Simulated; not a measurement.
Geometry optimisation, DFT PBE, scalar-relativistic, plane waves, PAW.

The input (input.yaml):

```yaml
crystal:
  lattice:
    - [7.67918, 0.0, 0.0]
    - [3.83959, 6.650365, 0.0]
    - [0.0, 0.0, 20.128765]
  atoms:
    - { symbol: H, position: [0.1666667, 0.1666667, 0.0496801] }
    - { symbol: H, position: [0.6666667, 0.1666667, 0.0496801] }
    - { symbol: H, position: [0.1666667, 0.6666667, 0.0496801] }
    - { symbol: H, position: [0.6666667, 0.6666667, 0.0496801] }
    - { symbol: Si, position: [0.1666667, 0.1666667, 0.1242004] }
    - { symbol: Si, position: [0.6666667, 0.1666667, 0.1242004] }
    - { symbol: Si, position: [0.1666667, 0.6666667, 0.1242004] }
    - { symbol: Si, position: [0.6666667, 0.6666667, 0.1242004] }
    - { symbol: Si, position: [-0.1666667, 0.3333333, 0.1631373] }
    - { symbol: Si, position: [0.3333333, 0.3333333, 0.1631373] }
    - { symbol: Si, position: [-0.1666667, 0.8333333, 0.1631373] }
    - { symbol: Si, position: [0.3333333, 0.8333333, 0.1631373] }
    - { symbol: Si, position: [-0.1666667, 0.3333333, 0.2799482] }
    - { symbol: Si, position: [0.3333333, 0.3333333, 0.2799482] }
    - { symbol: Si, position: [-0.1666667, 0.8333333, 0.2799482] }
    - { symbol: Si, position: [0.3333333, 0.8333333, 0.2799482] }
    - { symbol: Si, position: [0.0, 0.0, 0.3188852] }
    - { symbol: Si, position: [0.5, 0.0, 0.3188852] }
    - { symbol: Si, position: [0.0, 0.5, 0.3188852] }
    - { symbol: Si, position: [0.5, 0.5, 0.3188852] }
    - { symbol: F, position: [0.5, 0.0, 0.4038382] }
    - { symbol: F, position: [0.0, 0.5, 0.4038382] }
    - { symbol: F, position: [0.5, 0.5, 0.4038382] }
    - { symbol: Si, position: [0.6573422, 0.6748063, 0.4823329], spin: 1.0 }
    - { symbol: F, position: [0.6730718, 0.4758592, 0.456525] }
    - { symbol: F, position: [0.8404133, 0.6904982, 0.456525] }
    - { symbol: F, position: [0.4585583, 0.8578506, 0.456525] }
    - { symbol: F, position: [0.6573422, 0.6748063, 0.5598339] }
magnetization:
  spin_polarized: true
basis:
  ecutwfc: 420.0
kpoints:
  mp_grid: { grid: [2, 2, 1] }
hamiltonian:
  xc: pbe
  pseudopotentials: { kind: paw, paw: { folder: soft_1 } }
scf:
  occupations: { method: gaussian, width: 0.02 }
  lower_state_search: "off"
relax:
  f_tol: 0.03
  max_steps: 60
  adjacent_minimum: "off"
  constraints: [{ sites: [0, 1, 2, 3, 4, 5, 6, 7] }]
```

Run as:

```bash
$ dft run input.yaml --threads 4 --pin off --max-ram 10240MiB --backend cpu --events-out ev --progress --plain --runs-dir out
```

Q: Where does it end, and by what steps?

A: It converged. Limits of this set-up: slab without dipole correction, no dispersion correction for a molecule that may bind weakly, a typed lattice constant that wasn't relaxed here. After 13 steps the energy has fallen by 8.290 eV; F25 moved furthest, 1.76 Å. The start is strongly strained (largest force component 9 eV/Å).

```
step  energy less start (eV)  largest force component (eV/Å)  accepted
   0                  0.0000                           9.428       yes
   1                 -6.1285                           3.212       yes
   2                 -7.4830                           1.068       yes
   3                 -7.8904                           0.404       yes
   4                 -8.0649                           0.214       yes
   5                 -8.1678                           0.116       yes
   6                 -8.2324                           0.085       yes
   7                 -8.2648                           0.135       yes
   8                 -8.2823                           0.073       yes
   9                 -8.2886                           0.068       yes
  10                 -8.2899                           0.066       yes
  11                 -8.2902                           0.046       yes
  12                 -8.2903                           0.036       yes
  13                 -8.2903                           0.001       yes
```

```xyz
28
Lattice="7.6792 0.0000 0.0000 3.8396 6.6504 0.0000 0.0000 0.0000 20.1288" Properties=species:S:1:pos:R:3
H 1.920 1.108 1.000
H 5.759 1.108 1.000
H 3.840 4.434 1.000
H 7.679 4.434 1.000
Si 1.920 1.108 2.500
Si 5.759 1.108 2.500
Si 3.840 4.434 2.500
Si 7.679 4.434 2.500
Si 0.000 2.220 3.263
Si 3.840 2.217 3.264
Si 1.917 5.540 3.263
Si 5.762 5.540 3.263
Si 0.000 2.212 5.628
Si 3.839 2.217 5.629
Si 1.924 5.545 5.628
Si 5.755 5.545 5.628
Si 0.000 0.000 6.350
Si 3.840 -0.001 6.387
Si 1.919 3.326 6.387
Si 5.760 3.326 6.387
F 3.840 -0.007 8.016
F 1.913 3.329 8.016
F 5.766 3.329 8.016
Si 7.662 4.464 11.307
F 7.647 2.968 10.810
F 8.963 5.190 10.791
F 6.381 5.219 10.786
F 7.659 4.479 12.888
```

Whether the end is a true minimum wasn't checked by a vibrational analysis.

Time of the run: 2.3 min on 4 threads of Arm Neoverse V2 (shared host), peak memory 2.2 GiB.
